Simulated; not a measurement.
All-electron atom: Eu II in [Xe] 4f7 6s0.5 5d0.5 (fractional occupations, a model configuration).

Method: Dirac Kohn-Sham, PBEsol, spin-unpolarised, spherical densities, point nucleus; open shells fill j = l - 1/2 first; computed with a radial shooting solver on a logarithmic mesh with Libxc functionals.

Energy parts (hartree):
total: -10848.2139
kinetic: 11796.4394
electron-nucleus: -26615.6649
Hartree: 4210.3265
exchange-correlation: -239.3150

Orbitals (lengths in bohr, moments of r in powers of bohr):
[
 {"orbital": "1s1/2", "occ.": "2", "eigenvalue (hartree)": "-1775.228", "<r>": "0.02232", "<r^2>": "0.0006795", "small-component weight": "5.49e-02"},
 {"orbital": "2s1/2", "occ.": "2", "eigenvalue (hartree)": "-291.5279", "<r>": "0.09461", "<r^2>": "0.01063", "small-component weight": "1.21e-02"},
 {"orbital": "2p1/2", "occ.": "2", "eigenvalue (hartree)": "-276.5964", "<r>": "0.07908", "<r^2>": "0.007727", "small-component weight": "1.22e-02"},
 {"orbital": "2p3/2", "occ.": "4", "eigenvalue (hartree)": "-252.7958", "<r>": "0.08581", "<r^2>": "0.008965", "small-component weight": "1.13e-02"},
 {"orbital": "3s1/2", "occ.": "2", "eigenvalue (hartree)": "-64.27910", "<r>": "0.2493", "<r^2>": "0.07113", "small-component weight": "3.81e-03"},
 {"orbital": "3p1/2", "occ.": "2", "eigenvalue (hartree)": "-57.83112", "<r>": "0.2389", "<r^2>": "0.06637", "small-component weight": "3.75e-03"},
 {"orbital": "3p3/2", "occ.": "4", "eigenvalue (hartree)": "-52.98046", "<r>": "0.2518", "<r^2>": "0.07351", "small-component weight": "3.51e-03"},
 {"orbital": "3d3/2", "occ.": "4", "eigenvalue (hartree)": "-41.81862", "<r>": "0.2236", "<r^2>": "0.05889", "small-component weight": "3.40e-03"},
 {"orbital": "3d5/2", "occ.": "6", "eigenvalue (hartree)": "-40.76282", "<r>": "0.2276", "<r^2>": "0.06089", "small-component weight": "3.33e-03"},
 {"orbital": "4s1/2", "occ.": "2", "eigenvalue (hartree)": "-12.89860", "<r>": "0.5662", "<r^2>": "0.3621", "small-component weight": "1.21e-03"},
 {"orbital": "4p1/2", "occ.": "2", "eigenvalue (hartree)": "-10.40935", "<r>": "0.5793", "<r^2>": "0.3821", "small-component weight": "1.13e-03"},
 {"orbital": "4p3/2", "occ.": "4", "eigenvalue (hartree)": "-9.33723", "<r>": "0.6088", "<r^2>": "0.4218", "small-component weight": "1.05e-03"},
 {"orbital": "4d3/2", "occ.": "4", "eigenvalue (hartree)": "-5.24008", "<r>": "0.6485", "<r^2>": "0.4886", "small-component weight": "8.82e-04"},
 {"orbital": "4d5/2", "occ.": "6", "eigenvalue (hartree)": "-5.04783", "<r>": "0.6591", "<r^2>": "0.5044", "small-component weight": "8.59e-04"},
 {"orbital": "4f5/2", "occ.": "6", "eigenvalue (hartree)": "-0.29936", "<r>": "0.9668", "<r^2>": "1.297", "small-component weight": "4.68e-04"},
 {"orbital": "4f7/2", "occ.": "1", "eigenvalue (hartree)": "-0.27682", "<r>": "0.9875", "<r^2>": "1.366", "small-component weight": "4.57e-04"},
 {"orbital": "5s1/2", "occ.": "2", "eigenvalue (hartree)": "-1.83034", "<r>": "1.384", "<r^2>": "2.156", "small-component weight": "2.50e-04"},
 {"orbital": "5p1/2", "occ.": "2", "eigenvalue (hartree)": "-1.16510", "<r>": "1.565", "<r^2>": "2.786", "small-component weight": "1.94e-04"},
 {"orbital": "5p3/2", "occ.": "4", "eigenvalue (hartree)": "-1.02583", "<r>": "1.665", "<r^2>": "3.156", "small-component weight": "1.72e-04"},
 {"orbital": "5d3/2", "occ.": "0.5", "eigenvalue (hartree)": "-0.24297", "<r>": "2.847", "<r^2>": "9.785", "small-component weight": "5.95e-05"},
 {"orbital": "5d5/2", "occ.": "0", "eigenvalue (hartree)": "-0.23466", "<r>": "2.925", "<r^2>": "10.33", "small-component weight": "5.62e-05"},
 {"orbital": "6s1/2", "occ.": "0.5", "eigenvalue (hartree)": "-0.29538", "<r>": "3.909", "<r^2>": "17.21", "small-component weight": "3.20e-05"}
]

The highest occupied level is 5d3/2 at -6.612 eV. The density falls to 0.001 e/bohr^3 at r = 4.28 bohr.

Time and hardware: the calculation behind this took 0.2 s of wall time on one thread (processor not recorded).
